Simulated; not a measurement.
Reactions of `F[Si](F)(F)[SiH](Cl)Cl`.

Calculated with an electronic-structure code (gas phase, PBE0-D4/def2-TZVP geometries, no zero-point term in ΔE). CCSD(T)/CBS is the MP2 limit (def2-TZVPP, def2-QZVPP) plus CCSD(T) − MP2 in def2-TZVPP, frozen cores. This one scheme is used for every species. Functionals use def2-TZVPP. For Br outer-core shells are correlated without core-valence functions, which leaves a few kJ/mol of doubt a bond. Scalar relativity is left out up to krypton. One conformer a species, not always the lowest.

| reaction | CCSD(T)/CBS(def2) (kJ/mol) |
| --- | --- |
| `F[Si](F)(F)[SiH](Cl)Cl` + `CS[Si](F)(F)F` → `CS[SiH](Cl)Cl` + `F[Si](F)(F)[Si](F)(F)F` | 2 |
| `F[Si](F)(F)[SiH](Cl)Cl` + `C[NH][Al]([Cl])[Cl]` → `F[Si](F)(Cl)[SiH](Cl)Cl` + `C[NH][Al]([F])[Cl]` | ? |
| `F[Si](F)(F)[SiH](Cl)Cl` + `N[SiH](O)O` → `O[SiH](O)N[SiH](Cl)Cl` + `F[SiH](F)F` | -103 |
| `F[Si](F)(F)[SiH](Cl)Cl` + NH₃ → `N[SiH](Cl)Cl` + `F[SiH](F)F` | -91 |
| `F[Si](F)(F)[SiH](Cl)Cl` + HBr → `F[Si](F)(F)Br` + dichlorosilane | -106 |
| `F[Si](F)(F)[SiH](Cl)Cl` + `F[SiH3]` → `F[SiH](Cl)Cl` + `F[Si](F)(F)[SiH3]` | ? |
| `F[Si](F)(F)[SiH](Cl)Cl` + `B1CS1` → `F[Si](F)(F)[SiH2]Cl` + `ClB1CS1` | 20 |
| `F[Si](F)(F)[SiH](Cl)Cl` + `OC(F)(F)F` → `FC(F)(F)O[SiH](Cl)Cl` + `F[SiH](F)F` | -117 |
| `F[Si](F)(F)[SiH](Cl)Cl` + CH₃OH → `CO[SiH](Cl)Cl` + `F[SiH](F)F` | -142 |
| `F[Si](F)(F)[SiH](Cl)Cl` + `CCS` → `F[Si](F)(F)S` + `CC[SiH](Cl)Cl` | ? |

Task: Fill in the missing values. (Best estimate.)

Result: The calculation gave: `F[Si](F)(F)[SiH](Cl)Cl` + `C[NH][Al]([Cl])[Cl]` → `F[Si](F)(Cl)[SiH](Cl)Cl` + `C[NH][Al]([F])[Cl]`: +29.8 kJ/mol; `F[Si](F)(F)[SiH](Cl)Cl` + `F[SiH3]` → `F[SiH](Cl)Cl` + `F[Si](F)(F)[SiH3]`: -30.2 kJ/mol; `F[Si](F)(F)[SiH](Cl)Cl` + `CCS` → `F[Si](F)(F)S` + `CC[SiH](Cl)Cl`: -133.2 kJ/mol.

Largest T1 diagnostic: 0.016, for `B1CS1`.

Wall times of runs on species here (2 to 12 atoms): PBE0-D4/def2-TZVPP single point (28 runs), 0.46 to 13 s each on 2 to 4 threads, plus one NVIDIA H100 GPU for 4 of the runs; PBE0-D4/def2-TZVP vibrational analysis (24 runs), 3.5 s to 8.4 min each on 2 to 4 threads, plus one NVIDIA H100 GPU for 2 of the runs. They ran on various AMD EPYC, Arm Neoverse and Intel Xeon processors (where recorded). Some hosts and some GPUs were shared with other jobs. The program was a development build.
